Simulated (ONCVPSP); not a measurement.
## Scattering properties, ONCV potential for potassium

* Element: K
* Generator: ONCVPSP 4.0.1
* Type: optimised norm-conserving Vanderbilt (ONCV)
* Functional: BLYP
* Relativity: fully relativistic
* Frozen core: [Ne] 3s2
* Valence charge: 7
* Reference configuration: 3p6 4p1
* Partial waves: s scattering state at 0.17 Ha: rc 2.75 bohr, ncon 5, nbas 9, qcut 2.2 1/bohr, 1 projector; 3p+4p: rc 2.75 bohr, ncon 4, nbas 8, qcut 4.8 1/bohr, 2 projectors; d scattering state at 0.11 Ha: rc 2.95 bohr, ncon 3, nbas 6, qcut 3.5 1/bohr, 3 projectors, debl 2.6 Ha
* Local potential: polynomial inside 2.05 bohr (lpopt 5, dvloc0 0 Ha)
* Core correction: polynomial model core, fcfact 0.6

Open shells are filled in proportion to 2j + 1.

In the s channel the program set the typed energies aside and used 0.050 Ha.

The phase is arctan(r·R′/R) of the radial function R(r), unwrapped; energies in Ha, scanned from -2 to 5 Ha. A pole is an energy at which the radial function vanishes at the test radius. The pseudo phase is shifted by a multiple of π to meet the all-electron one at the reference energy, and phase errors are pseudo minus all-electron; the curves can meet again beyond the range given. Levels narrower than the energy grid can be missing from the lists of poles.

| channel | radius (bohr) | reference energy (Ha) | poles, all-electron | poles, pseudo | unbroken range about the reference energy with phases within 0.05 rad | phase error 1 Ha above the reference energy (rad) |
| --- | --- | --- | --- | --- | --- | --- |
| s | 2.78 | 0.05 | -1.30, 1.48 | -0.32, 1.28, 4.02 | -0.1 to 1.4 | -0.022 |
| p3/2 | 2.78 | -0.05 | -0.65, 1.88 | -0.65, 1.89 | below 3.2 | +0.001 |
| p1/2 | 2.78 | -0.05 | -0.66, 1.87 | -0.66, 1.88 | below 3.2 | +0.001 |
| d5/2 | 2.99 | 0.11 | 0.27, 2.04 | 0.25, 2.00 | 0.0 to 0.3 | -0.168 |
| d3/2 | 2.99 | 0.11 | 0.27, 2.04 | 0.21, 2.00 | -0.1 to 0.1 | -0.191 |

Note: ghosts flagged at negative energy: s at -9.2 eV (a further GHOST(-) flag falls on a real empty level of the atom); no localised positive-energy state flagged. A true bound ghost makes a file unfit for plane-wave use.

Phases in the p3/2 channel:

| E (Ha) | all-electron | pseudo |
| --- | --- | --- |
| -1.98 | 1.325 | 1.325 |
| -1.80 | 1.305 | 1.305 |
| -1.62 | 1.278 | 1.278 |
| -1.44 | 1.241 | 1.241 |
| -1.26 | 1.182 | 1.182 |
| -1.08 | 1.061 | 1.061 |
| -0.90 | 0.551 | 0.552 |
| -0.72 | -1.374 | -1.374 |
| -0.54 | -1.726 | -1.726 |
| -0.36 | -1.873 | -1.873 |
| -0.18 | -2.015 | -2.015 |
| 0.00 | -2.224 | -2.224 |
| 0.18 | -2.618 | -2.618 |
| 0.36 | -3.318 | -3.318 |
| 0.54 | -3.936 | -3.936 |
| 0.72 | -4.250 | -4.250 |
| 0.90 | -4.413 | -4.412 |
| 1.08 | -4.511 | -4.510 |
| 1.26 | -4.576 | -4.576 |
| 1.44 | -4.625 | -4.624 |
| 1.62 | -4.664 | -4.663 |
| 1.80 | -4.698 | -4.697 |
| 1.98 | -4.729 | -4.727 |
| 2.16 | -4.759 | -4.756 |
| 2.34 | -4.791 | -4.787 |
| 2.52 | -4.827 | -4.822 |
| 2.70 | -4.872 | -4.864 |
| 2.88 | -4.935 | -4.921 |
| 3.06 | -5.035 | -5.009 |
| 3.24 | -5.229 | -5.169 |
| 3.42 | -5.728 | -5.547 |
| 3.60 | -6.734 | -6.458 |
| 3.78 | -7.295 | -7.183 |
| 3.96 | -7.508 | -7.457 |
| 4.14 | -7.612 | -7.583 |
| 4.32 | -7.673 | -7.654 |
| 4.50 | -7.715 | -7.701 |
| 4.68 | -7.746 | -7.735 |
| 4.86 | -7.770 | -7.761 |

The ONCVPSP run behind this took 8.6 s on one thread (processor not recorded).
